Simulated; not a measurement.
Numerical settings for neutral plutonium, [Rn] 5f6 7s2. All-electron calculation, scalar-relativistic Kohn-Sham, r2SCAN, spin-polarised, spherical densities, finite nucleus; open shells are filled with parallel spins first (spin-orbit coupling, left out, can overturn this in heavy ions); meta-GGA in the generalised Kohn-Sham scheme; Fermi nuclear charge, rms radius 5.8948 fm. Program: a radial shooting solver on a logarithmic mesh with Libxc functionals. The defaults (mesh step 0.008 in ln r, mesh end at 40 bohr or more with all orbitals vanishing there, Anderson mixing 0.5 over 9 steps, residual threshold near 1e-9 with the energy settled to 1e-9 hartree or 1e-11 of itself, here a cap of 96 iterations) give E = -29552.840 hartree and 5f at -3.166 eV in 18 iterations. Run on one thread of a shared host, so times are rough (Arm Neoverse N1): 0.54 s of CPU time, 0.54 s wall, 18 iterations on 2440 mesh points. Changes against that run (0 stands for a change within the tolerance of the run):

| setting | iterations | converged | E (mhartree) | e(5f) (meV) | CPU (s) |
|---|---|---|---|---|---|
| mesh step in ln r 0.08 | 4 | no | diverged | - | 0.05 |
| mesh step in ln r 0.12 | 2 | no | diverged | - | 0.01 |
| mesh step in ln r 0.2 | 2 | no | diverged | - | 0.01 |
| residual threshold 0.001 | 12 | yes | 0 | 0 | 0.41 |
| residual threshold 1e-13 | 96 | no | 0 | -0.00875 | 1.7 |
| mixing 0.01 | 6 | no | diverged | - | 0.28 |
| linear mixing, mixing 0.2 | 63 | yes | +0.00254 | +0.0866 | 1.6 |
| linear mixing, mixing 0.05 | 96 | no | +12.5 | +19.1 | 2.6 |
| mixing history 3 | 24 | yes | 0 | +0.0768 | 0.67 |
| iteration cap 8 | 8 | no | +0.00335 | +7.91 | 0.27 |

No run marked as converged misses the energy by more than 1 mhartree. A mesh that ends early acts as a hard wall.
